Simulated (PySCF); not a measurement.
## Po²⁺: excitation energy

Po²⁺ [Xe] 4f14 5d10 6s2 6p2 (3P) → Po²⁺ [Xe] 4f14 5d10 6s1 6p3 (5S), as a difference of total energies. Calculation: PySCF 2.14, in aug-cc-pVTZ-PP with ECP60MDF; scalar relativity through the core potential. Correlated levels: valence: 5s2 5p6 5d10 frozen. The calculations carry no spin-orbit coupling.

```csv
method,excitation energy (eV)
UHF,7.900
MP2 (valence),8.566
SCS-MP2 (valence),8.864
CCSD (valence),8.722
CCSD(T) (valence),8.740
```

Problem. How much does correlation contribute at CCSD(T) (valence)?

Solution. 8.740 − (7.900) = 0.840 eV, measured against UHF.

Spin-orbit coupling is strong in these open shells (close to jj coupling). The scalar numbers leave it out and a first-order estimate fails, so it can dominate the gap to the real levels.
